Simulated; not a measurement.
Exchange energies: the exact (Fock) value of the Kohn-Sham orbitals and density-functional approximations, as 100 (|E| - |E exact|)/|E exact|, negative where the magnitude is too small. Species: He+ 1s1; Zr4+ [Kr]; Ti4+ [Ar]; Fe3+ [Ar] 3d5; Be+ [He] 2s1. Calculated with a radial shooting solver on a logarithmic mesh with Libxc functionals: non-relativistic Kohn-Sham, exchange-only LDA, spin-polarised, spherical densities, point nucleus. Every spin shell is full or empty, so the densities are truly spherical. Functionals are evaluated on that one density, not self-consistently.

| functional | He+ | Zr4+ | Ti4+ | Fe3+ | Be+ |
|---|---|---|---|---|---|
| exact (hartree) | -0.607309 | -109.327 | -39.5934 | -53.5388 | -2.46753 |
| LDA | -14.14 | -5.37 | -7.27 | -6.50 | -13.41 |
| PBE | -1.90 | -0.45 | -0.54 | -0.43 | -1.20 |
| PBEsol | -6.19 | -2.48 | -3.24 | -2.89 | -5.56 |
| revPBE | -0.43 | -0.28 | -0.20 | -0.15 | +0.15 |
| PW91 | -1.60 | -0.02 | -0.12 | 0.00 | -0.88 |
| SOGGA | -6.41 | -2.50 | -3.28 | -2.92 | -5.74 |
| B86b | -0.94 | +0.01 | +0.04 | +0.11 | -0.29 |
| revTPSS | +0.08 | -0.87 | -0.59 | -0.63 | +0.28 |
| SCAN | +0.10 | +0.23 | +0.30 | +0.29 | +0.01 |
| Tao-Mo | +0.14 | -0.74 | -0.30 | -0.42 | +0.56 |

Run times: 5 timed runs behind this needed 0.04 to 0.15 s of wall time each (median 0.1 s), on one thread (processor not recorded).
